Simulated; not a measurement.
Isolated molecules relaxed with PBE0-D4/def2-TZVP; ΔE leaves out vibrations. CCSD(T)/CBS is the MP2 limit (def2-TZVPP, def2-QZVPP) plus CCSD(T) − MP2 in def2-TZVPP, frozen cores. This one scheme is used for every species. Functionals use def2-TZVPP. One conformer a species, not always the lowest.

`C[CH](C)[AlH][Cl]` → `[AlH2][Cl]` + `C=CC`  (β-hydride elimination)

| level | ΔE (eV) |
| --- | --- |
| PBE-D4 | 1.31 |
| CAM-B3LYP | 1.11 |

Task: What does CCSD(T)/CBS give? (An estimate is asked.)

Result: Computed: +1.23 eV. The listed levels differ from it by 0.08, -0.12 eV.

Largest T1 diagnostic among the species: 0.010.

Leaving LDA and LC-ωPBE aside and taking each functional with its dispersion term where it has one, the values, not all of them listed here, spread over 0.34 eV, from BLYP-D4 to PBE0-D4. LDA lies +0.41 eV from PBE without D4. In def2-TZVPP, CCSD(T) changes the Hartree–Fock value by +0.39 eV (the triples alone add +0.03 eV) and MP2 changes it by +0.51 eV.

CCSD(T)/CBS has its own doubt, a few kJ/mol and more with outer-core shells, so smaller differences from it don't rank the levels.

Wall times of runs on species here (4 to 13 atoms): LC-wPBE/def2-TZVPP single point, 0.55 s on 4 threads; PBE0-D4/def2-TZVP vibrational analysis (3 runs), 2.9 s to 3.1 min each on 2 to 4 threads. The processor was Arm Neoverse V1 (where recorded). Some hosts were shared, and the program was a development build.
